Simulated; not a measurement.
Exchange energies: the exact (Fock) value of the Kohn-Sham orbitals and density-functional approximations, in hartree. Species: Fr [Rn] 7s1; Re [Xe] 4f14 5d5 6s2; Cr+ [Ar] 3d5; In3+ [Kr] 4d10. All-electron calculation, non-relativistic Kohn-Sham, exchange-only B88, spin-polarised, spherical densities, point nucleus. Program: a radial shooting solver on a logarithmic mesh with Libxc functionals. Every spin shell is full or empty, so the densities are truly spherical. Functionals are evaluated on that one density, not self-consistently.

functional        Fr        Re       Cr+      In3+
exact       -394.291  -309.874  -47.5035  -153.122
LDA          -379.69   -298.06   -44.405   -145.56
PBEsol       -387.28   -304.49   -46.177   -149.58
PW91         -394.30   -310.37   -47.588   -153.06
PW86         -392.49   -309.11   -47.748   -152.78
OPTX         -401.94   -315.84   -47.798   -154.97
G96          -395.98   -311.64   -47.708   -153.61
TPSS         -392.38   -308.93   -47.645   -152.66
r2SCAN       -393.39   -309.60   -47.578   -152.96
MVS          -394.42   -310.30   -47.530   -153.23

Run times: 4 timed runs behind this took 0.24 to 0.45 s of wall time each, on one thread (processor not recorded).
